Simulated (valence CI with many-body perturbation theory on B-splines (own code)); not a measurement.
Values are calculated unless marked as measured or tabulated.
# Energy levels of Cn99+

Level of theory: valence CI with perturbative core correlation (CI+MBPT): three valence electrons over a frozen Dirac-Fock core [Ne], a basis of 11 s, 11 p, 9 d, 7 f, 5 g, 2 h, 1 i functions for each j, with the one-electron correlation potential Σ1, the two-electron term Σ2, the three-electron term Σ3, Breit, model QED; selected CI, second order for the rest (own B-spline code, finite nucleus).

The last digits are not significant, and no measured levels were compared; by estimate large intervals hold to a few tenths of a per cent, small ones and those within an open d or f shell to about a per cent. The start configuration was taken from a lighter ion of the sequence.

Levels 46 to 72 of 72, with energies above the lowest level, (3s^2 3p1/2) J=1/2. "Leading %" is the weight of the configuration and term that name the level; weights of strongly mixed levels are sums over their largest components and can fall short. In the jj column 3d3/2^4 stands for four electrons in 3d with j = 3/2.

```csv
No.,Configuration,Term,J,E (× 10³ cm⁻¹),Leading %,g,Leading jj
46,3s3p3d,⁴D°,7/2,58704,51,1.265,3s 3p3/2 3d5/2 (100 %)
47,3s3p3d,²D°,3/2,58788,45,1.112,3s 3p3/2 3d5/2 (99 %)
48,3s3p3d,²F°,7/2,58995,70,1.171,3s 3p3/2 3d5/2 (100 %)
49,3s3p3d,²P°,1/2,59091,82,0.751,3s 3p3/2 3d5/2 (99 %)
50,3s3p3d,²P°,3/2,59244,71,1.277,3s 3p3/2 3d5/2 (100 %)
51,3s3p3d,²D°,5/2,59268,60,1.102,3s 3p3/2 3d5/2 (99 %)
52,3p3d²,⁴G°,5/2,59494,49,0.728,3p1/2 3d3/2^2 (100 %)
53,3p3d²,²P°,1/2,60148,51,0.612,3p1/2 3d3/2^2 (100 %)
54,3p3d²,²D°,3/2,60180,43,0.785,3p1/2 3d3/2^2 (100 %)
55,3p²3d,⁴D,7/2,61194,48,1.274,3p1/2 3p3/2 3d5/2 (93 %)
56,3p²3d,²G,9/2,61235,54,1.145,3p1/2 3p3/2 3d5/2 (82 %)
57,3p²3d,²P,3/2,61345,50,1.295,3p1/2 3p3/2 3d5/2 (90 %)
58,3p²3d,²D,5/2,61366,38,1.099,3p1/2 3p3/2 3d5/2 (81 %)
59,3s3d²,⁴F,7/2,61468,34,1.153,3p1/2 3p3/2 3d5/2 (54 %)
60,3p²3d,⁴P,5/2,61566,43,1.254,3p1/2 3p3/2 3d5/2 (90 %)
61,3p²3d,²P,1/2,61675,37,1.237,3p1/2 3p3/2 3d5/2 (72 %)
62,3s3d²,⁴F,5/2,61692,57,1.106,3s 3d3/2 3d5/2 (94 %)
63,3p²3d,²D,3/2,61758,45,0.941,3p1/2 3p3/2 3d5/2 (83 %)
64,3s3d²,⁴P,3/2,61791,81,1.495,3s 3d3/2 3d5/2 (99 %)
65,3s3d²,⁴F,7/2,61795,40,1.076,3s 3d3/2 3d5/2 (68 %)
66,3s3d²,²G,9/2,61978,62,1.135,3s 3d3/2 3d5/2 (81 %)
67,3s3d²,²G,7/2,62083,51,0.993,3s 3d3/2 3d5/2 (78 %)
68,3s3d²,²F,5/2,62086,40,1.116,3s 3d3/2 3d5/2 (76 %)
69,3s3d²,²P,3/2,62206,38,1.079,3s 3d3/2 3d5/2 (74 %)
70,3s3d²,²P,1/2,62320,47,1.259,3s 3d3/2 3d5/2 (72 %)
71,3p3d²,⁴G°,7/2,64078,52,0.984,3p1/2 3d3/2 3d5/2 (100 %)
72,3p3d²,²D°,5/2,64120,24,1.030,3p1/2 3d3/2 3d5/2 (100 %)
```

Run time: the calculation behind this took 1.9 min on one thread of Arm Neoverse V1. The host was shared with other jobs.
